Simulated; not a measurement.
Reactions of C2H8AlFSi, SMILES `[CH3][AlH][CH2][SiH2]F`.

Program: an electronic-structure code. Geometries: PBE0-D4/def2-TZVP. ΔE: electronic, gas phase. CBS: MP2 limit from def2 TZ/QZ plus the TZ coupled-cluster correction, frozen cores. This one scheme is used for every species. Functionals use def2-TZVPP. Triplets are unrestricted, without spin–orbit coupling. For Se outer-core shells are correlated without core-valence functions, which leaves a few kJ/mol of doubt a bond. Scalar relativity is left out up to krypton. Each species was taken in one conformer, which may not be the lowest. Close contacts that the SMILES don't draw, and that count in the energies: H···Al 1.94 Å in `B[Se][AlH][CH3]`.

| reaction | PBE0-D4 (kJ/mol) | B2PLYP (kJ/mol) | HF/CBS(def2) (kJ/mol) | CCSD(T)/CBS(def2) (kJ/mol) |
| --- | --- | --- | --- | --- |
| `[CH3][AlH][CH2][SiH2]F` + `O[SiH2]S` → `O[SiH2]S[SiH2]F` + `[CH3][AlH][CH3]` | -48 | -45 | -43 | -45 |
| `[CH3][AlH][CH2][SiH2]F` → `[CH3][AlH][CH2]F` + `[SiH2]` | 509 | 500 | 489 | 511 |
| `[CH3][AlH][CH2][SiH2]F` + `C#CO` → `C#CO[CH2][AlH][CH3]` + `F[SiH3]` | 89 | 91 | 96 | 91 |
| `[CH3][AlH][CH2][SiH2]F` → `F[SiH2][CH2][AlH2]` + `[CH2]` (triplet) | 479 | 472 | 327 | 481 |
| `[CH3][AlH][CH2][SiH2]F` + `B[SeH]` → `B[Se][AlH][CH3]` + `C[SiH2]F` | -115 | -107 | -93 | -115 |
| `[CH3][AlH][CH2][SiH2]F` + `CO[SiH](O)F` → `CO[SiH](F)O[SiH2]F` + `[CH3][AlH][CH3]` | -96 | -108 | -127 | -104 |
| `[CH3][AlH][CH2][SiH2]F` → `[CH3][AlH][CH3]` + `F[SiH]` | 237 | 218 | 215 | 228 |
| `[CH3][AlH][CH2][SiH2]F` + `[SiH3]S` → `[CH3][AlH][S][SiH3]` + `C[SiH2]F` | -116 | -115 | -118 | -116 |
| `[CH3][AlH][CH2][SiH2]F` + `CCCCCCC` → `CCCCCCCC` + `F[SiH2][CH2][AlH2]` | 48 | 50 | 43 | 47 |
| `[CH3][AlH][CH2][SiH2]F` → `[CH3][Al]([F])[CH2][SiH3]` | -58 | -59 | -49 | -58 |

Largest T1 diagnostic: 0.015, for `F[SiH]`.

Wall-clock times of runs on species here (3 to 26 atoms): PBE0-D4/def2-TZVPP single point (22 runs), 0.25 to 6.5 s each on 2 to 6 threads, plus one NVIDIA H100 GPU for 3 of the runs; PBE0-D4/def2-TZVP vibrational analysis (14 runs), 0.9 s to 2.9 min each on 2 to 4 threads. They ran on various AMD EPYC, Arm Neoverse and Intel Xeon processors (where recorded). Some hosts and some GPUs were shared, and the program was a development build.
